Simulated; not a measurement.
`[CH3][InH][CH2]F` + `C[CH2][Al]([OH])[F]` → `[CH3][InH][CH3]` + `[OH][Al]([F])[CH2]CF`  (redistribution)

Isolated molecules relaxed with PBE0-D4/def2-TZVP; ΔE leaves out vibrations. CCSD(T)/CBS is the MP2 limit (def2-TZVPP, def2-QZVPP) plus CCSD(T) − MP2 in def2-TZVPP, frozen cores. DFT in def2-TZVPP. B3LYP here is the variant with VWN-RPA as its local correlation; programs differ in this. def2 core potentials past Kr. For In outer-core shells are correlated without core-valence functions, which leaves a few kJ/mol of doubt a bond. Each species was taken in one conformer, which may not be the lowest.

`[CH3][InH][CH2]F`:

Cartesian coordinates in Å:
```
C 1.014 1.582 -0.155
In -0.651 0.352 0.420
C -0.627 -1.773 -0.091
F 0.540 -2.110 -0.777
H 0.673 2.399 -0.794
H 1.476 2.024 0.730
H 1.759 0.995 -0.692
H -2.025 0.969 1.280
H -1.478 -2.040 -0.726
H -0.682 -2.399 0.806
```

`C[CH2][Al]([OH])[F]`:

Cartesian coordinates in Å:
```
C -0.926 -0.972 0.741
C 0.509 -0.725 0.275
Al 0.805 0.930 -0.693
O -0.465 2.008 -0.974
F 2.310 1.317 -1.261
H -1.623 -1.004 -0.099
H -1.017 -1.920 1.280
H -1.275 -0.182 1.409
H 0.854 -1.548 -0.363
H 1.198 -0.736 1.129
H -0.371 2.834 -1.444
```

`[CH3][InH][CH3]`:

```xyz
10

C     0.942    1.478   -0.675
In    0.093    0.161    0.811
C    -1.003   -1.580    0.153
H     1.669    0.932   -1.280
H     0.159    1.834   -1.348
H     1.436    2.338   -0.223
H     0.289    0.494    2.502
H    -1.375   -2.169    0.991
H    -0.360   -2.213   -0.464
H    -1.849   -1.274   -0.466
```

`[OH][Al]([F])[CH2]CF`:

```xyz
11

O    -0.517   -0.206    2.217
Al    0.795   -0.290    1.162
F     2.301   -0.634    1.740
C     0.529    0.021   -0.737
C    -0.892    0.294   -1.145
F    -0.975    0.508   -2.517
H    -0.477   -0.342    3.162
H     1.169    0.861   -1.032
H     0.913   -0.851   -1.279
H    -1.553   -0.548   -0.914
H    -1.293    1.187   -0.658
```

Task: Is it downhill or uphill in electronic energy at CCSD(T)/CBS, and by how much? (Best estimate.)

Result: The calculation gave: Downhill: ΔE = -0.45 eV.

Task: What do these levels give: PBE0-D4, B3LYP-D4, ωB97X-V, MP2/def2-QZVPP, SCS-MP2/def2-QZVPP, HF/CBS(def2)? (An estimate is asked.)

Result: Computed: PBE0-D4 -0.42, B3LYP-D4 -0.39, ωB97X-V -0.42, MP2/def2-QZVPP -0.48, SCS-MP2/def2-QZVPP -0.45, HF/CBS(def2) -0.46 eV.

Largest T1 diagnostic among the species: 0.012.

From PBE to PBE0 (25 % exact exchange), in def2-TZVPP and without D4, ΔE moves by −0.03 eV.

Wall times of runs on species here (10 to 11 atoms): PBE0-D4/def2-TZVPP single point (4 runs), 1.9 to 3.3 s each; B3LYP-D4/def2-TZVPP single point (4 runs), 3.1 to 5.5 s each; wB97X-V/def2-TZVPP single point (4 runs), 5 to 8.5 s each; PBE0-D4/def2-TZVP relaxation (4 runs), 11 to 43 s each; PBE0-D4/def2-TZVP vibrational analysis (3 runs), 85 s to 6.2 min each; CCSD(T)/def2-TZVPP single point (4 runs), 32 s to 5 min each. They ran on 2 to 4 threads of Arm Neoverse V1 or Arm Neoverse V2 (where recorded). Some hosts were shared with other jobs. The program was a development build.
